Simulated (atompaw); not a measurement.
Varying the PAW (atompaw) potential for Gd (Z = 64)

Base potential:

| Property | Result |
| --- | --- |
| Element | Gd (Z = 64) |
| Generator | atompaw 4.2.0.5 |
| Type | PAW |
| Functional | PBEsol |
| Relativity | scalar-relativistic |
| Frozen core | [Kr] 4d10 |
| Valence charge | 18 |
| Reference configuration | 4f7 5s2 5p6 5d2 6s1 6p0 |
| Partial waves | 5s (bound); 6s (bound); 5p (bound); 6p (bound, empty); 5d (bound); 5d channel at 2.9 Ry; 4f (bound); 4f channel at 0.85 Ry |
| Local potential | troulliermartins scheme with l = 4 at 0 Ry, radius 2.70 bohr |
| Core correction | smooth core density matched at 1.65 bohr |
| Augmentation charge | besselshape compensation charge, radius 2.80 bohr; PAW radius 3.00 bohr; waves and projectors: bloechl |

Cutoffs, loose and tight: the cutoffs (Ry, on a coarse ladder) from which the occupation-weighted sum of valence levels, in a spherical-Bessel basis at the reference potential, stays within 10 and 1 mRy of its value at 400 Ry. They see the waves, projectors and local potential, not the compensation charge or the core. A dash means not determined.

| change | outcome | cutoff, loose | cutoff, tight | bound ghosts |
| --- | --- | --- | --- | --- |
| base | generated | 30 Ry | 35 Ry | none |
| wave 5d channel at 2.9 Ry becomes 5d channel at 2.55 Ry | generated | 30 Ry | 35 Ry | none |
| core correction smooth core density matched at 2.00 bohr | generated | 30 Ry | 35 Ry | none |
| waves 5s (bound): rc 1.60 bohr; 6s (bound): rc 2.05 bohr; 5p (bound): rc 2.35 bohr; 6p (bound): rc 3.00 bohr; 5d (bound): rc 2.35 bohr; 5d channel at 2.9 Ry: rc 3.00 bohr; 4f (bound): rc 1.45 bohr; 4f channel at 0.85 Ry: rc 1.45 bohr; augmentation besselshape compensation charge, radius 2.80 bohr; PAW radius 3.00 bohr; waves and projectors: custom rrkj vanderbiltortho | failed: atompaw: The overlap operator has at least one negative eigenvalue! | – | – | – |
| waves 5s (bound): rc 1.60 bohr; 6s (bound): rc 2.05 bohr; 5p (bound): rc 2.35 bohr; 6p (bound): rc 3.00 bohr; 5d (bound): rc 2.35 bohr; 5d channel at 2.9 Ry: rc 3.00 bohr; 4f (bound): rc 1.45 bohr; 4f channel at 0.85 Ry: rc 1.45 bohr; augmentation besselshape compensation charge, radius 2.80 bohr; PAW radius 3.00 bohr; waves and projectors: custom rrkj gramschmidtortho | failed: atompaw: The overlap operator has at least one negative eigenvalue! | – | – | – |
| functional PBE | generated | 30 Ry | 35 Ry | none |
| local potential bessel scheme, radius 2.70 bohr | generated | 30 Ry | 35 Ry | none |
| augmentation besselshape compensation charge, radius 1.54 bohr; PAW radius 3.00 bohr; waves and projectors: bloechl | generated | 30 Ry | 35 Ry | none |

**Question.** What comes out with this change to the base: all radii scaled by about 0.91 (s 1.46, p 2.14, d 2.14, f 1.32 bohr); local potential troulliermartins scheme with l = 4 at 0 Ry, radius 2.46 bohr; augmentation besselshape compensation charge, radius 2.56 bohr; PAW radius 2.74 bohr; waves and projectors: bloechl; core correction smooth core density matched at 1.50 bohr?

**Answer.** outcome: generated; cutoff, loose: 35 Ry; cutoff, tight: 45 Ry; bound ghosts: none.

**Question.** What comes out with this change to the base: local potential troulliermartins scheme with l = 4 at 0 Ry, radius 2.22 bohr?

**Answer.** outcome: generated; cutoff, loose: 40 Ry; cutoff, tight: 50 Ry; bound ghosts: none.

Timing: 10 timed runs behind this (2 unconverged or failed) lasted 18 to 22 s of wall time each (median 22 s), on one thread (processor not recorded).
